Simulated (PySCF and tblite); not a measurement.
The numbers below are computed, except where a source is named.
3 regioisomers of C5H8Ge:

| isomer | SMILES |
| --- | --- |
| A | [GeH3:1][C:2]1=[CH:3][CH:4]=[CH:5][CH2:6]1 |
| B | [GeH3:1][C:2]1=[CH:3][CH2:4][CH:5]=[CH:6]1 |
| C | [GeH3:1][CH:2]1[CH:3]=[CH:4][CH:5]=[CH:6]1 |

Protocol: conformer search, at most 6 conformers an isomer, GFN2-xTB geometries, energies PBE0/pcSseg-1 (D3(BJ) added where defined), weights at 298.15 K with GFN2-xTB thermal terms. Programs: PySCF with density fitting and tblite.

**Question.** Rank the isomers by free energy at 298.15 K.

**Answer.** 
```csv
isomer,ΔG (kcal/mol),"ΔE, lowest conformer",conformers,largest weight %,rms dipole (D)
C,0.0,0.0,1,100,0.36
A,2.6,2.7,1,100,0.80
B,3.4,3.6,1,100,1.22
```

Timing: the run behind this (14 atoms in its input) took 2.3 min (wall time) on one thread of Intel Xeon Platinum 8375C, with a peak memory of 1 GiB. The host was shared with other jobs, which can slow a run.
